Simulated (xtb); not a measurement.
The xtb input:
```
$ xtb mol.xyz --gfn 2 --chrg -1 --etemp 3000 --json

# file mol.xyz
5

C     -0.18310410     1.16138186     0.01505557
S     -0.04796709    -0.56372168    -0.01148952
H      1.29602576    -1.14309776     0.01927862
H      0.25755768     1.58118756     0.93632275
H      0.31251462     1.61316597    -0.86210237
```

Q: What is the computed total energy (a free energy at this electronic temperature) (xtb 6.7.1 with GFN2-xTB)?

A: -7.0261 Eh

Q: Give the HOMO-LUMO gap at the level GFN2-xTB.

A: 3.84 eV

Q: What partial charges in atom order does GFN2-xTB give?

A: C1 -0.14, S2 -0.59, H3 -0.03, H4 -0.12, H5 -0.12
